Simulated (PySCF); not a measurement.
Two species compared at the same levels of theory.

First species: 2,6-dimethyl-4-pyrone, C7H8O2.
InChI=1S/C7H8O2/c1-5-3-7(8)4-6(2)9-5/h3-4H,1-2H3

Second species: SnH2Me(nBu), C5H14Sn.
SMILES: `[H][Sn]([H])([CH3])[CH2]CCC`

Levels: wB97X-D/def2-SVPD for HOMO energy, LUMO energy, HOMO–LUMO gap and static isotropic polarisability; TDDFT wB97X-D/def2-SVPD for lowest singlet excitation; TDA wB97X-D/def2-SVPD for lowest triplet excitation (Tamm–Dancoff). Geometries: PBE0-D3(BJ)/def2-SVP. Each structure is a single optimised conformer of the isolated species (atoms past krypton carry core potentials, spin–orbit coupling is left out); the electronic structure was computed with PySCF and density fitting.

(1) Which has the higher LUMO energy?

(2) Which has the higher T1 energy?

(3) Which of the two has the higher S1 energy, and by how much?

(4) Which has the higher HOMO energy?

(5) Which has the higher static isotropic polarisability?

(6) Which of the two has the higher HOMO–LUMO gap, and by how much?

## Answers

(1) The second: 1.80 eV against 0.70 eV, a difference of 1.10 eV.

(2) The second: 6.78 eV against 3.86 eV, a difference of 2.92 eV.

(3) The second: 7.22 eV against 4.27 eV, a difference of 2.95 eV.

(4) The first: -8.88 eV against -9.35 eV, a difference of 0.47 eV.

(5) The second: 105.6 au against 90.3 au, a difference of 15.3 au.

(6) The second: 11.15 eV against 9.58 eV, a difference of 1.57 eV.

On the first: The vertical singlet–triplet gap S1 − T1 is 0.41 eV (TDDFT singlet less Tamm–Dancoff triplet; S1: HOMO→LUMO, weight 0.95; T1: HOMO→LUMO, weight 0.94). The principal polarisabilities are 58.3, 96.7 and 115.8 au; their mean is the isotropic value.

On the second: The vertical singlet–triplet gap S1 − T1 is 0.44 eV (TDDFT singlet less Tamm–Dancoff triplet). The principal polarisabilities are 91.8, 98.6 and 126.5 au; their mean is the isotropic value. Atoms past krypton carry effective core potentials; spin–orbit coupling is left out.

Of two timed runs behind this (TDDFT wB97X-D/def2-SVPD; inputs of 17 to 20 atoms), the shorter took 3.2 min of wall time and the longer 5 min, on one thread of AMD EPYC (where recorded). Some hosts were shared with other jobs.
